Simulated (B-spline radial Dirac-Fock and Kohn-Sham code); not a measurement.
**Photoemission from Mt at 4000 eV, detector at θ = 45°, φ = 0°**

System: neutral meitnerium in the configuration [Rn] 5f14 6d7 7s2 (predicted ground configuration). Method: Dirac-Hartree-Slater photoionisation with a Latter tail; cross sections with all multipoles, angular parameters from the dipole term and its interference with E2. Computed with a radial atomic solver. Thresholds are orbital energies of the model. For linearly polarised light dσ/dΩ = σ/(4π) [1 + β P₂(cos θ) + (δ + γ cos²θ) sin θ cos φ], with θ from the polarisation vector and φ the angle between the beam and the projection of the electron momentum on the plane normal to the polarisation. The dipole factor is 1 + βP₂ and the non-dipole term is the rest of the bracket. Open shells are filled statistically over j.

```csv
subshell,threshold (eV),σ (kb),β,γ,δ,dipole factor,non-dipole term,dσ/dΩ (kb/sr)
4s,2698.6,6.74,0.85,1.15,0.011,1.212,+0.413,0.872
4p1/2,2476.1,7.09,1.07,1.28,0.011,1.267,+0.459,0.973
4p3/2,1836.9,34.2,1.15,0.34,0.003,1.288,+0.122,3.84
4d3/2,1484.9,45.9,1.03,-0.06,0.015,1.258,-0.012,4.55
4d5/2,1378.0,64.1,1.30,-0.07,0.014,1.326,-0.015,6.69
4f5/2,913.9,43.6,1.08,0.35,0.121,1.270,+0.210,5.13
4f7/2,882.6,53.4,1.07,0.39,0.122,1.268,+0.225,6.34
5s,682.0,2.86,1.19,0.97,-0.002,1.298,+0.341,0.373
5p1/2,583.2,2.80,1.50,0.74,-0.044,1.374,+0.231,0.358
5p3/2,403.6,10.2,1.38,0.16,-0.013,1.344,+0.047,1.13
5d3/2,258.0,10.9,1.25,-0.05,0.020,1.312,-0.002,1.14
5d5/2,231.9,14.9,1.44,-0.01,0.017,1.359,+0.010,1.62
5f5/2,61.68,6.88,1.15,0.46,0.113,1.287,+0.241,0.836
5f7/2,56.46,8.32,1.12,0.50,0.113,1.280,+0.256,1.02
6s,118.2,0.714,1.24,0.90,-0.004,1.310,+0.314,0.0923
6p1/2,83.85,0.636,1.56,0.62,-0.043,1.390,+0.188,0.0799
6p3/2,48.62,1.88,1.42,0.13,-0.013,1.354,+0.035,0.208
6d3/2,10.58,0.777,1.28,-0.04,0.022,1.321,+0.002,0.0818
6d5/2,8.06,0.949,1.45,0.01,0.017,1.364,+0.016,0.104
7s,10.31,0.0828,1.25,0.88,-0.004,1.312,+0.309,0.0107
```
